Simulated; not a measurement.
All-electron atom: the francium ion Fr4+ in [Hg] 6p3 (the NIST ground configuration). Method: scalar-relativistic Kohn-Sham, LDA (Slater exchange, Perdew-Zunger correlation), spin-polarised, spherical densities, point nucleus; open shells are filled with parallel spins first (spin-orbit coupling, left out, can overturn this in heavy ions); computed with a radial shooting solver on a logarithmic mesh with Libxc functionals.

Unscreened Slater integrals over Kohn-Sham orbitals (hartree). They are taken over the spin-up orbitals. Empty in this configuration: 5f.

integral,value
"F0(6p,6p)",0.44880
"F2(6p,6p)",0.24835
"F0(6p,6s)",0.48399
"G1(6p,6s)",0.30840
"F0(6p,5d)",0.54186
"F2(6p,5d)",0.18715
"G1(6p,5d)",0.062831
"G3(6p,5d)",0.058147
"F0(6p,5p)",0.55633
"F2(6p,5p)",0.15606
"G0(6p,5p)",0.027791
"G2(6p,5p)",0.038211
"F0(6p,5f)",0.46092
"F2(6p,5f)",0.23228
"G2(6p,5f)",0.19235
"G4(6p,5f)",0.13674
"F0(6s,6s)",0.53443
"F0(6s,5d)",0.62575
"G2(6s,5d)",0.11969
"F0(6s,5p)",0.64740
"G1(6s,5p)",0.056324
"F0(6s,5f)",0.50597
"G3(6s,5f)",0.18678
"F0(5d,5d)",0.87431
"F2(5d,5d)",0.46259
"F4(5d,5d)",0.31299
"F0(5d,5p)",0.95213
"F2(5d,5p)",0.49280
"G1(5d,5p)",0.60991
"G3(5d,5p)",0.38283
"F0(5d,5f)",0.59629
"F2(5d,5f)",0.24862
"F4(5d,5f)",0.14992
"G1(5d,5f)",0.26695
"G3(5d,5f)",0.16210
"G5(5d,5f)",0.11445
"F0(5p,5p)",1.0607
"F2(5p,5p)",0.57248
"F0(5p,5f)",0.61724
"F2(5p,5f)",0.21848
"G2(5p,5f)",0.14360
"G4(5p,5f)",0.096891
"F0(5f,5f)",0.48262
"F2(5f,5f)",0.23983
"F4(5f,5f)",0.15439
"F6(5f,5f)",0.11234

Derived for the open shells (J is the average intra-shell exchange parameter used in DFT+U). 6p: J = F2/5 = 0.04967 hartree.

Time and hardware: the calculation behind this took 0.42 s on one thread (processor not recorded).
